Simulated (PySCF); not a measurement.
Someone meant to run CCSD/6-31G* run with PySCF on HBN (SMILES B=[N]), doublet, geometry from GFN2-xTB.

PySCF was given this input:
```python
from pyscf import gto, scf, cc

mol = gto.M(
    atom='''
B    -0.00000000   -0.00000000   -0.57858715
N     0,00000000    0.00000000    0.65947657
H    -0.00000000   -0.00000000   -1.72340024
''',
    basis='6-31g*',
    charge=0,
    spin=1,
    verbose=4,
)

mf = scf.UHF(mol)
mf.kernel()

mycc = cc.CCSD(mf)
mycc.kernel()
print('E(CCSD) = %.10f' % mycc.e_tot)
```

What the program printed (banner, timings and long lists left out):

```
PySCF version 2.14.0

[INPUT] verbose = 4
[INPUT] num. atoms = 3
[INPUT] num. electrons = 13
[INPUT] charge = 0
[INPUT] spin (= nelec alpha-beta = 2S) = 1
[INPUT] symmetry False subgroup None
[INPUT] Mole.unit = angstrom
[INPUT] Symbol           X                Y                Z      unit          X                Y                Z       unit  Magmom
[INPUT]  1 B      0.000000000000   0.000000000000  -0.578587150000 AA    0.000000000000   0.000000000000  -1.093371252693 Bohr   0.0
[INPUT]  2 N      0.000000000000   0.000000000000   0.000000000000 AA    0.000000000000   0.000000000000   0.000000000000 Bohr   0.0
[INPUT]  3 H      0.000000000000   0.000000000000  -1.723400240000 AA    0.000000000000   0.000000000000  -3.256754456610 Bohr   0.0

nuclear repulsion = 36.471658808772
number of shells = 14
number of NR pGTOs = 58
number of NR cGTOs = 30
basis = 6-31g*
ecp = {}

******** <class 'pyscf.scf.uhf.UHF'> ********
method = UHF
initial guess = minao
damping factor = 0
level_shift factor = 0
DIIS = <class 'pyscf.scf.diis.CDIIS'>
diis_start_cycle = 1
diis_space = 8
diis_damp = 0
SCF conv_tol = 1e-09
SCF conv_tol_grad = None
SCF max_cycles = 50
direct_scf = True
direct_scf_tol = 1e-13
number electrons alpha = 7  beta = 6
Set gradient conv threshold to 3.16228e-05
init E= -79.436330152159

cycle= 1 E= -76.4078875075681  delta_E= 3.03  |g|= 0.384  |ddm|= 2.64
cycle= 2 E= -76.4720976633577  delta_E= -0.0642  |g|= 0.124  |ddm|= 0.502
cycle= 3 E= -76.4802514621966  delta_E= -0.00815  |g|= 0.0349  |ddm|= 0.235
cycle= 4 E= -76.481614013714  delta_E= -0.00136  |g|= 0.009  |ddm|= 0.12
cycle= 5 E= -76.4817383427463  delta_E= -0.000124  |g|= 0.00293  |ddm|= 0.0373
cycle= 6 E= -76.48175197074  delta_E= -1.36e-05  |g|= 0.000833  |ddm|= 0.00971
cycle= 7 E= -76.4817530406195  delta_E= -1.07e-06  |g|= 0.000281  |ddm|= 0.0025
cycle= 8 E= -76.4817531810787  delta_E= -1.4e-07  |g|= 9.68e-05  |ddm|= 0.00127
cycle= 9 E= -76.4817532013491  delta_E= -2.03e-08  |g|= 2.83e-05  |ddm|= 0.000567
cycle= 10 E= -76.4817532027526  delta_E= -1.4e-09  |g|= 7.59e-06  |ddm|= 0.000111
cycle= 11 E= -76.4817532028477  delta_E= -9.51e-11  |g|= 2.31e-06  |ddm|= 5.21e-05
Extra cycle  E= -76.4817532028542  delta_E= -6.54e-12  |g|= 1.25e-06  |ddm|= 1.27e-05
converged SCF energy = -76.4817532028542  <S^2> = 0.75378083  2S+1 = 2.0037773

******** <class 'pyscf.cc.uccsd.UCCSD'> ********
CC2 = 0
CCSD nocc = (np.int64(7), np.int64(6)), nmo = (30, 30)
max_cycle = 50
direct = 0
conv_tol = 1e-07
conv_tol_normt = 1e-06
diis_space = 6
diis_start_cycle = 0
diis_start_energy_diff = 1e+09
Init t2, MP2 energy = -0.169111757256023
Init E_corr(UCCSD) = -0.169111757257311
cycle = 1  E_corr(UCCSD) = -0.184836721827996  dE = -0.0157249646  norm(t1,t2) = 0.0407894
cycle = 2  E_corr(UCCSD) = -0.188653572193638  dE = -0.00381685037  norm(t1,t2) = 0.0137609
cycle = 3  E_corr(UCCSD) = -0.190453913807854  dE = -0.00180034161  norm(t1,t2) = 0.00625819
cycle = 4  E_corr(UCCSD) = -0.190417649783883  dE = 3.6264024e-05  norm(t1,t2) = 0.00133918
cycle = 5  E_corr(UCCSD) = -0.190399089245499  dE = 1.85605384e-05  norm(t1,t2) = 0.000480394
cycle = 6  E_corr(UCCSD) = -0.190407564334571  dE = -8.47508907e-06  norm(t1,t2) = 0.000115169
cycle = 7  E_corr(UCCSD) = -0.190407233998858  dE = 3.30335714e-07  norm(t1,t2) = 3.09273e-05
cycle = 8  E_corr(UCCSD) = -0.190407221396487  dE = 1.26023705e-08  norm(t1,t2) = 1.18652e-05
cycle = 9  E_corr(UCCSD) = -0.190407297725843  dE = -7.63293565e-08  norm(t1,t2) = 4.11058e-06
cycle = 10  E_corr(UCCSD) = -0.190407260476996  dE = 3.72488479e-08  norm(t1,t2) = 1.68503e-06
cycle = 11  E_corr(UCCSD) = -0.190407246280004  dE = 1.41969919e-08  norm(t1,t2) = 5.13694e-07
UCCSD converged
E(UCCSD) = -76.67216044913424  E_corr = -0.1904072462800037
E(CCSD) = -76.6721604491
```

### Question
Diagnose this run.

### Answer
A coordinate of atom 2 has a decimal comma. The run ends without an error, but with the wrong result: -76.67216 Eh against -79.84534 Eh for the correct input (3.17 Eh). Signs: nuclear repulsion 36.47 Eh in place of 18.83 Eh; the echoed geometry has N at z = 0 in place of 0.659 Å, because the comma was read as a separator. Mend: use a decimal point.
```diff
     atom='''
-B    -0.00000000   -0.00000000   -0.57858715
-N     0,00000000    0.00000000    0.65947657
-H    -0.00000000   -0.00000000   -1.72340024
+B    -0.000000   -0.000000   -0.578587
+N     0.000000    0.000000    0.659477
+H    -0.000000   -0.000000   -1.723400
 ''',
```
